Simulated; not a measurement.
Molecular dynamics of Cl$_{2}$H$_{3}$NSi

Input file:

```yaml
crystal:
  periodic: [false, false, false]
  atoms:
    - { symbol: Si, position_ang: [-0.050168, 0.051402, 0.004507] }
    - { symbol: H, position_ang: [0.192159, 0.110204, 1.442134] }
    - { symbol: Cl, position_ang: [1.851057, -0.075181, -0.954953] }
    - { symbol: "N", position_ang: [-1.047393, 1.396553, -0.466706] }
    - { symbol: H, position_ang: [-1.23443, 1.470021, -1.499684] }
    - { symbol: H, position_ang: [-0.667061, 2.328614, -0.156035] }
    - { symbol: Cl, position_ang: [-1.109964, -1.698813, -0.499363] }
basis:
  gaussian: { orbitals: STO-3G }
hamiltonian:
  xc: pbe
md:
  timestep: 1.0
  n_steps: 250
  ensemble: nve
  temperature: 500.0
  initial_velocities: maxwell_boltzmann
  seed: 777348
```

Launched with:

```bash
$ dft run input.yaml --threads 1 --pin off --max-ram 2048MiB --backend cpu --events-out ev --progress --plain --runs-dir out
```

It starts from a relaxed structure.

Output, in part (one step line in 3, the closing report, with atoms numbered from 0):

```
md step     0: t =     0.00 fs  T =   500.0 K  F+E_penalty+E_count = -34063.59303797 eV  E_kin = 0.323150 eV  conserved = -34063.26988797 eV  (20 SCF iters)
md step     3: t =     3.00 fs  T =   314.8 K  F+E_penalty+E_count = -34063.46667177 eV  E_kin = 0.203458 eV  conserved = -34063.26321371 eV  (24 SCF iters)
md step     6: t =     6.00 fs  T =   305.6 K  F+E_penalty+E_count = -34063.46436959 eV  E_kin = 0.197531 eV  conserved = -34063.26683812 eV  (26 SCF iters)
md step     9: t =     9.00 fs  T =   183.5 K  F+E_penalty+E_count = -34063.38312966 eV  E_kin = 0.118618 eV  conserved = -34063.26451120 eV  (26 SCF iters)
md step    12: t =    12.00 fs  T =   327.3 K  F+E_penalty+E_count = -34063.47895946 eV  E_kin = 0.211507 eV  conserved = -34063.26745207 eV  (25 SCF iters)
md step    15: t =    15.00 fs  T =   293.0 K  F+E_penalty+E_count = -34063.45299863 eV  E_kin = 0.189393 eV  conserved = -34063.26360605 eV  (24 SCF iters)
md step    18: t =    18.00 fs  T =   363.2 K  F+E_penalty+E_count = -34063.50385226 eV  E_kin = 0.234715 eV  conserved = -34063.26913708 eV  (24 SCF iters)
md step    21: t =    21.00 fs  T =   187.1 K  F+E_penalty+E_count = -34063.38586025 eV  E_kin = 0.120929 eV  conserved = -34063.26493077 eV  (25 SCF iters)
md step    24: t =    24.00 fs  T =   150.3 K  F+E_penalty+E_count = -34063.36163975 eV  E_kin = 0.097118 eV  conserved = -34063.26452165 eV  (26 SCF iters)
md step    27: t =    27.00 fs  T =   187.0 K  F+E_penalty+E_count = -34063.38757388 eV  E_kin = 0.120861 eV  conserved = -34063.26671281 eV  (25 SCF iters)
md step    30: t =    30.00 fs  T =   239.2 K  F+E_penalty+E_count = -34063.42170736 eV  E_kin = 0.154619 eV  conserved = -34063.26708838 eV  (24 SCF iters)
md step    33: t =    33.00 fs  T =   247.7 K  F+E_penalty+E_count = -34063.42562782 eV  E_kin = 0.160113 eV  conserved = -34063.26551530 eV  (25 SCF iters)
md step    36: t =    36.00 fs  T =   179.5 K  F+E_penalty+E_count = -34063.38060545 eV  E_kin = 0.115993 eV  conserved = -34063.26461218 eV  (24 SCF iters)
md step    39: t =    39.00 fs  T =   232.5 K  F+E_penalty+E_count = -34063.41885433 eV  E_kin = 0.150293 eV  conserved = -34063.26856174 eV  (26 SCF iters)
md step    42: t =    42.00 fs  T =   146.6 K  F+E_penalty+E_count = -34063.35844526 eV  E_kin = 0.094769 eV  conserved = -34063.26367630 eV  (24 SCF iters)
md step    45: t =    45.00 fs  T =   254.2 K  F+E_penalty+E_count = -34063.43115661 eV  E_kin = 0.164309 eV  conserved = -34063.26684778 eV  (25 SCF iters)
md step    48: t =    48.00 fs  T =   183.6 K  F+E_penalty+E_count = -34063.38342890 eV  E_kin = 0.118643 eV  conserved = -34063.26478566 eV  (24 SCF iters)
md step    51: t =    51.00 fs  T =   278.3 K  F+E_penalty+E_count = -34063.44817311 eV  E_kin = 0.179885 eV  conserved = -34063.26828782 eV  (25 SCF iters)
md step    54: t =    54.00 fs  T =   142.6 K  F+E_penalty+E_count = -34063.35456412 eV  E_kin = 0.092160 eV  conserved = -34063.26240418 eV  (24 SCF iters)
md step    57: t =    57.00 fs  T =   261.1 K  F+E_penalty+E_count = -34063.43690425 eV  E_kin = 0.168730 eV  conserved = -34063.26817377 eV  (25 SCF iters)
md step    60: t =    60.00 fs  T =   187.0 K  F+E_penalty+E_count = -34063.38566428 eV  E_kin = 0.120859 eV  conserved = -34063.26480576 eV  (25 SCF iters)
md step    63: t =    63.00 fs  T =   284.8 K  F+E_penalty+E_count = -34063.45053659 eV  E_kin = 0.184036 eV  conserved = -34063.26650108 eV  (24 SCF iters)
md step    66: t =    66.00 fs  T =   222.7 K  F+E_penalty+E_count = -34063.40834055 eV  E_kin = 0.143909 eV  conserved = -34063.26443106 eV  (24 SCF iters)
md step    69: t =    69.00 fs  T =   267.2 K  F+E_penalty+E_count = -34063.44070546 eV  E_kin = 0.172664 eV  conserved = -34063.26804174 eV  (23 SCF iters)
md step    72: t =    72.00 fs  T =   218.2 K  F+E_penalty+E_count = -34063.40603397 eV  E_kin = 0.141050 eV  conserved = -34063.26498393 eV  (25 SCF iters)
md step    75: t =    75.00 fs  T =   239.8 K  F+E_penalty+E_count = -34063.41889007 eV  E_kin = 0.154978 eV  conserved = -34063.26391244 eV  (24 SCF iters)
md step    78: t =    78.00 fs  T =   381.0 K  F+E_penalty+E_count = -34063.51448969 eV  E_kin = 0.246210 eV  conserved = -34063.26827997 eV  (24 SCF iters)
md step    81: t =    81.00 fs  T =   337.9 K  F+E_penalty+E_count = -34063.48382400 eV  E_kin = 0.218398 eV  conserved = -34063.26542637 eV  (24 SCF iters)
md step    84: t =    84.00 fs  T =   301.2 K  F+E_penalty+E_count = -34063.46022934 eV  E_kin = 0.194646 eV  conserved = -34063.26558309 eV  (26 SCF iters)
md step    87: t =    87.00 fs  T =   188.9 K  F+E_penalty+E_count = -34063.38660121 eV  E_kin = 0.122068 eV  conserved = -34063.26453303 eV  (24 SCF iters)
md step    90: t =    90.00 fs  T =   290.7 K  F+E_penalty+E_count = -34063.45553175 eV  E_kin = 0.187868 eV  conserved = -34063.26766371 eV  (25 SCF iters)
md step    93: t =    93.00 fs  T =   265.5 K  F+E_penalty+E_count = -34063.43425201 eV  E_kin = 0.171597 eV  conserved = -34063.26265485 eV  (24 SCF iters)
md step    96: t =    96.00 fs  T =   426.1 K  F+E_penalty+E_count = -34063.54439476 eV  E_kin = 0.275383 eV  conserved = -34063.26901179 eV  (24 SCF iters)
md step    99: t =    99.00 fs  T =   246.9 K  F+E_penalty+E_count = -34063.42359548 eV  E_kin = 0.159559 eV  conserved = -34063.26403629 eV  (25 SCF iters)
md step   102: t =   102.00 fs  T =   254.2 K  F+E_penalty+E_count = -34063.43079835 eV  E_kin = 0.164273 eV  conserved = -34063.26652536 eV  (25 SCF iters)
md step   105: t =   105.00 fs  T =   141.6 K  F+E_penalty+E_count = -34063.35557581 eV  E_kin = 0.091514 eV  conserved = -34063.26406204 eV  (26 SCF iters)
md step   108: t =   108.00 fs  T =   277.7 K  F+E_penalty+E_count = -34063.44748595 eV  E_kin = 0.179494 eV  conserved = -34063.26799155 eV  (21 SCF iters)
md step   111: t =   111.00 fs  T =   247.2 K  F+E_penalty+E_count = -34063.42403893 eV  E_kin = 0.159784 eV  conserved = -34063.26425500 eV  (25 SCF iters)
md step   114: t =   114.00 fs  T =   304.3 K  F+E_penalty+E_count = -34063.46341960 eV  E_kin = 0.196692 eV  conserved = -34063.26672781 eV  (24 SCF iters)
md step   117: t =   117.00 fs  T =   268.3 K  F+E_penalty+E_count = -34063.43981899 eV  E_kin = 0.173426 eV  conserved = -34063.26639261 eV  (26 SCF iters)
md step   120: t =   120.00 fs  T =   218.7 K  F+E_penalty+E_count = -34063.40667830 eV  E_kin = 0.141363 eV  conserved = -34063.26531502 eV  (24 SCF iters)
md step   123: t =   123.00 fs  T =   232.9 K  F+E_penalty+E_count = -34063.41693358 eV  E_kin = 0.150543 eV  conserved = -34063.26639072 eV  (25 SCF iters)
md step   126: t =   126.00 fs  T =   197.6 K  F+E_penalty+E_count = -34063.39259940 eV  E_kin = 0.127738 eV  conserved = -34063.26486179 eV  (26 SCF iters)
md step   129: t =   129.00 fs  T =   254.1 K  F+E_penalty+E_count = -34063.43170373 eV  E_kin = 0.164243 eV  conserved = -34063.26746069 eV  (25 SCF iters)
md step   132: t =   132.00 fs  T =   145.3 K  F+E_penalty+E_count = -34063.35775124 eV  E_kin = 0.093901 eV  conserved = -34063.26385073 eV  (23 SCF iters)
md step   135: t =   135.00 fs  T =   240.0 K  F+E_penalty+E_count = -34063.42279817 eV  E_kin = 0.155140 eV  conserved = -34063.26765811 eV  (25 SCF iters)
md step   138: t =   138.00 fs  T =   174.6 K  F+E_penalty+E_count = -34063.37649473 eV  E_kin = 0.112873 eV  conserved = -34063.26362181 eV  (23 SCF iters)
md step   141: t =   141.00 fs  T =   309.7 K  F+E_penalty+E_count = -34063.46796901 eV  E_kin = 0.200129 eV  conserved = -34063.26783990 eV  (24 SCF iters)
md step   144: t =   144.00 fs  T =   183.8 K  F+E_penalty+E_count = -34063.38267676 eV  E_kin = 0.118792 eV  conserved = -34063.26388481 eV  (22 SCF iters)
md step   147: t =   147.00 fs  T =   238.0 K  F+E_penalty+E_count = -34063.42189676 eV  E_kin = 0.153812 eV  conserved = -34063.26808476 eV  (24 SCF iters)
md step   150: t =   150.00 fs  T =    90.7 K  F+E_penalty+E_count = -34063.32141114 eV  E_kin = 0.058630 eV  conserved = -34063.26278074 eV  (25 SCF iters)
md step   153: t =   153.00 fs  T =   235.8 K  F+E_penalty+E_count = -34063.41956191 eV  E_kin = 0.152387 eV  conserved = -34063.26717457 eV  (26 SCF iters)
md step   156: t =   156.00 fs  T =   264.9 K  F+E_penalty+E_count = -34063.43650094 eV  E_kin = 0.171198 eV  conserved = -34063.26530268 eV  (24 SCF iters)
md step   159: t =   159.00 fs  T =   338.3 K  F+E_penalty+E_count = -34063.48560318 eV  E_kin = 0.218650 eV  conserved = -34063.26695313 eV  (23 SCF iters)
md step   162: t =   162.00 fs  T =   243.7 K  F+E_penalty+E_count = -34063.42242709 eV  E_kin = 0.157508 eV  conserved = -34063.26491869 eV  (23 SCF iters)
md step   165: t =   165.00 fs  T =   213.0 K  F+E_penalty+E_count = -34063.40400782 eV  E_kin = 0.137658 eV  conserved = -34063.26634985 eV  (24 SCF iters)
md step   168: t =   168.00 fs  T =   177.1 K  F+E_penalty+E_count = -34063.38021187 eV  E_kin = 0.114445 eV  conserved = -34063.26576692 eV  (24 SCF iters)
md step   171: t =   171.00 fs  T =   203.9 K  F+E_penalty+E_count = -34063.39661713 eV  E_kin = 0.131770 eV  conserved = -34063.26484723 eV  (24 SCF iters)
md step   174: t =   174.00 fs  T =   331.3 K  F+E_penalty+E_count = -34063.48183466 eV  E_kin = 0.214117 eV  conserved = -34063.26771803 eV  (26 SCF iters)
md step   177: t =   177.00 fs  T =   282.3 K  F+E_penalty+E_count = -34063.44720380 eV  E_kin = 0.182460 eV  conserved = -34063.26474409 eV  (24 SCF iters)
md step   180: t =   180.00 fs  T =   335.5 K  F+E_penalty+E_count = -34063.48424280 eV  E_kin = 0.216841 eV  conserved = -34063.26740187 eV  (26 SCF iters)
md step   183: t =   183.00 fs  T =   199.8 K  F+E_penalty+E_count = -34063.39331089 eV  E_kin = 0.129152 eV  conserved = -34063.26415910 eV  (23 SCF iters)
md step   186: t =   186.00 fs  T =   266.7 K  F+E_penalty+E_count = -34063.44033687 eV  E_kin = 0.172374 eV  conserved = -34063.26796287 eV  (26 SCF iters)
md step   189: t =   189.00 fs  T =   178.6 K  F+E_penalty+E_count = -34063.37818456 eV  E_kin = 0.115424 eV  conserved = -34063.26276011 eV  (25 SCF iters)
md step   192: t =   192.00 fs  T =   383.2 K  F+E_penalty+E_count = -34063.51595415 eV  E_kin = 0.247691 eV  conserved = -34063.26826339 eV  (25 SCF iters)
md step   195: t =   195.00 fs  T =   319.8 K  F+E_penalty+E_count = -34063.47131343 eV  E_kin = 0.206680 eV  conserved = -34063.26463381 eV  (24 SCF iters)
md step   198: t =   198.00 fs  T =   345.5 K  F+E_penalty+E_count = -34063.49087739 eV  E_kin = 0.223324 eV  conserved = -34063.26755384 eV  (23 SCF iters)
md step   201: t =   201.00 fs  T =   184.1 K  F+E_penalty+E_count = -34063.38275513 eV  E_kin = 0.118961 eV  conserved = -34063.26379369 eV  (22 SCF iters)
md step   204: t =   204.00 fs  T =   249.4 K  F+E_penalty+E_count = -34063.42830173 eV  E_kin = 0.161207 eV  conserved = -34063.26709465 eV  (25 SCF iters)
md step   207: t =   207.00 fs  T =   238.5 K  F+E_penalty+E_count = -34063.41911435 eV  E_kin = 0.154137 eV  conserved = -34063.26497767 eV  (25 SCF iters)
md step   210: t =   210.00 fs  T =   320.6 K  F+E_penalty+E_count = -34063.47416529 eV  E_kin = 0.207219 eV  conserved = -34063.26694606 eV  (25 SCF iters)
md step   213: t =   213.00 fs  T =   279.8 K  F+E_penalty+E_count = -34063.44710307 eV  E_kin = 0.180840 eV  conserved = -34063.26626297 eV  (25 SCF iters)
md step   216: t =   216.00 fs  T =   199.2 K  F+E_penalty+E_count = -34063.39340856 eV  E_kin = 0.128759 eV  conserved = -34063.26464925 eV  (26 SCF iters)
md step   219: t =   219.00 fs  T =   233.4 K  F+E_penalty+E_count = -34063.41780687 eV  E_kin = 0.150860 eV  conserved = -34063.26694695 eV  (22 SCF iters)
md step   222: t =   222.00 fs  T =   194.9 K  F+E_penalty+E_count = -34063.39134370 eV  E_kin = 0.125994 eV  conserved = -34063.26534946 eV  (25 SCF iters)
md step   225: t =   225.00 fs  T =   238.8 K  F+E_penalty+E_count = -34063.42119470 eV  E_kin = 0.154316 eV  conserved = -34063.26687845 eV  (25 SCF iters)
md step   228: t =   228.00 fs  T =   126.6 K  F+E_penalty+E_count = -34063.34531805 eV  E_kin = 0.081792 eV  conserved = -34063.26352562 eV  (26 SCF iters)
md step   231: t =   231.00 fs  T =   235.7 K  F+E_penalty+E_count = -34063.42073146 eV  E_kin = 0.152307 eV  conserved = -34063.26842464 eV  (25 SCF iters)
md step   234: t =   234.00 fs  T =   160.0 K  F+E_penalty+E_count = -34063.36670131 eV  E_kin = 0.103425 eV  conserved = -34063.26327593 eV  (25 SCF iters)
md step   237: t =   237.00 fs  T =   296.4 K  F+E_penalty+E_count = -34063.45903301 eV  E_kin = 0.191587 eV  conserved = -34063.26744627 eV  (22 SCF iters)
md step   240: t =   240.00 fs  T =   212.7 K  F+E_penalty+E_count = -34063.40244646 eV  E_kin = 0.137500 eV  conserved = -34063.26494672 eV  (25 SCF iters)
md step   243: t =   243.00 fs  T =   265.7 K  F+E_penalty+E_count = -34063.43932270 eV  E_kin = 0.171707 eV  conserved = -34063.26761528 eV  (25 SCF iters)
md step   246: t =   246.00 fs  T =   111.6 K  F+E_penalty+E_count = -34063.33500205 eV  E_kin = 0.072120 eV  conserved = -34063.26288241 eV  (25 SCF iters)
md step   249: t =   249.00 fs  T =   235.2 K  F+E_penalty+E_count = -34063.42038438 eV  E_kin = 0.152040 eV  conserved = -34063.26834480 eV  (23 SCF iters)
md step   250: t =   250.00 fs  T =   262.3 K  F+E_penalty+E_count = -34063.43677842 eV  E_kin = 0.169498 eV  conserved = -34063.26728082 eV  (23 SCF iters)
Total energy: -34063.43679982 eV, -1251.8082133665 hartree
Atom 0 at    -0.074282     0.090863     0.043772 Å, force    -0.330224     0.812314     0.400861 eV/Å
Atom 1 at    -0.017752     0.217063     1.508557 Å, force     0.476050    -0.253083    -0.243980 eV/Å
Atom 2 at     1.793381    -0.129191    -0.967634 Å, force     0.198880     0.244331     0.230577 eV/Å
Atom 3 at    -1.061539     1.440463    -0.446544 Å, force    -0.446062    -1.818264    -1.298330 eV/Å
Atom 4 at    -1.307523     1.396492    -1.476829 Å, force     0.015852     0.312809     0.425678 eV/Å
Atom 5 at    -0.825628     2.412647    -0.211656 Å, force     0.502097     0.815346     0.437976 eV/Å
Atom 6 at    -1.015038    -1.696752    -0.526713 Å, force    -0.416592    -0.113453     0.047219 eV/Å
Dipole moment:    -0.172974     0.702729     0.202813 e Å
```

All steps were run. The conserved energy stayed within 1.1 meV per atom of its start (net change 0.37 meV per atom), so the integration is sound. Over the second half the temperature averaged 0.47 of the 500 K drawn at the start: a run that starts near a minimum puts about half its kinetic energy into the potential. A run of 0.25 ps of so small a system gives no equilibrium averages. Limits of this set-up: minimal basis.

The same pairs are bonded in the first frame and the last. Pairs count as bonded within 1.25 times the sum of covalent radii (0.12 Å more for H–H).

Last frame:

```xyz
7
Properties=species:S:1:pos:R:3
Si -0.074 0.091 0.044
H -0.018 0.217 1.509
Cl 1.793 -0.129 -0.968
N -1.062 1.440 -0.447
H -1.308 1.397 -1.477
H -0.826 2.413 -0.212
Cl -1.015 -1.697 -0.527
```

Run time: 7.6 min on 1 thread of AMD EPYC 7R43 64-Core Processor (Zen 3) (shared host), peak memory 0.1 GiB.
